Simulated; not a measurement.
Reaction (formal exchange of groups at the Se–C bond): `C[Se][SiH3]` + `C[SiH3]` → `[SiH3]C[Se][SiH3]` + CH₄

Computed with an electronic-structure code on PBE0-D4/def2-TZVP structures; ΔE is electronic, products minus reactants. CCSD(T)/CBS adds triple-zeta CCSD(T) − MP2 to the extrapolated MP2 energy (def2 sets, frozen cores). This one scheme is used for every species. DFT in def2-TZVPP. B3LYP here is the variant with VWN-RPA as its local correlation; programs differ in this. For Se outer-core shells are correlated without core-valence functions, which leaves a few kJ/mol of doubt a bond. Scalar relativity is left out up to krypton. One conformer a species, not always the lowest.

Q: Is it downhill or uphill in electronic energy at CCSD(T)/CBS, and by how much? (Best estimate.)

A: The calculation gave: Downhill: ΔE = -4.8 kJ/mol.

Q: What do these levels give: r2SCAN-D4, B3LYP-D4, ωB97X-V, ωB97M-V, B2PLYP, B3LYP, HF/def2-TZVPP, MP2/def2-TZVPP, CCSD/def2-TZVPP, SCS-MP2/def2-QZVPP, HF/CBS(def2), MP2/CBS(def2)? (An estimate is asked.)

A: Computed: r2SCAN-D4 -1.6, B3LYP-D4 -4.6, ωB97X-V -0.8, ωB97M-V -1.9, B2PLYP 0.5, B3LYP 4.4, HF/def2-TZVPP 7.4, MP2/def2-TZVPP -5.6, CCSD/def2-TZVPP -1.2, SCS-MP2/def2-QZVPP -3.7, HF/CBS(def2) 7.7, MP2/CBS(def2) -7.1 kJ/mol.

Largest T1 diagnostic among the species: 0.010.

The D4 term adds −8.9 kJ/mol with B3LYP and −5.1 kJ/mol with PBE0; it sums over pairs of atoms, weighted by their polarisabilities, and B3LYP, whose exchange is more repulsive, gets the larger term. In def2-TZVPP, CCSD(T) changes the Hartree–Fock value by −10.7 kJ/mol (the triples alone add −2.2 kJ/mol) and MP2 changes it by −13.0 kJ/mol.

Wall-clock times of runs on species here (5 to 12 atoms): B97M-V/def2-TZVPP single point (3 runs), 1 to 22 s each; B3LYP-D4/def2-TZVPP single point (4 runs), 0.4 to 10 s each; PBE0-D4/def2-TZVP relaxation (4 runs), 0.85 to 36 s each; CCSD(T)/def2-TZVPP single point (4 runs), 0.55 s to 3.4 min each. They ran on 2 to 4 threads of AMD EPYC 7B13 or Arm Neoverse V2 (where recorded). Some hosts were shared, and the program was a development build.
